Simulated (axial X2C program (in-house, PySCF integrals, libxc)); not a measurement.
## HAt along the bond: PBE0, with spin–orbit coupling

Calculated with an in-house all-electron X2C program for linear molecules (integrals from PySCF). Two-component (2c) means X2C with spin–orbit coupling and atomic mean-field two-electron Coulomb and Gaunt terms. Basis: At dyall-v3z [12s14p10d5f], H dyall-v3z [6s2p1d] (cores contracted in-house); Gaussian nuclei, density fitting, unrestricted open shells. Masses: At 209.987 u, H 1.008 u.

State: Ω = 0 (closed shell). Dipoles are positive if H is the positive end.

Results along the bond:

```tsv
R (Å)	μ (D)	HOMO (eV)	LUMO (eV)
1.505	0.071	-6.70	-0.25
1.574	0.000	-6.69	-0.53
1.626	-0.051	-6.68	-0.76
1.678	-0.101	-6.68	-0.99
1.730	-0.151	-6.67	-1.22
1.790	-0.209	-6.67	-1.48
1.851	-0.267	-6.67	-1.74
1.929	-0.340	-6.68	-2.06
2.024	-0.431	-6.69	-2.43
2.163	-0.563	-6.71	-2.91
```

The state is a single determinant with fixed occupations, the lowest that a limited PBE0 search found. The closed shell is kept restricted, so the energy runs too high when the bond is stretched far.

The run behind this (2 atoms in its input) took 4 s of wall time on one thread (processor not recorded).
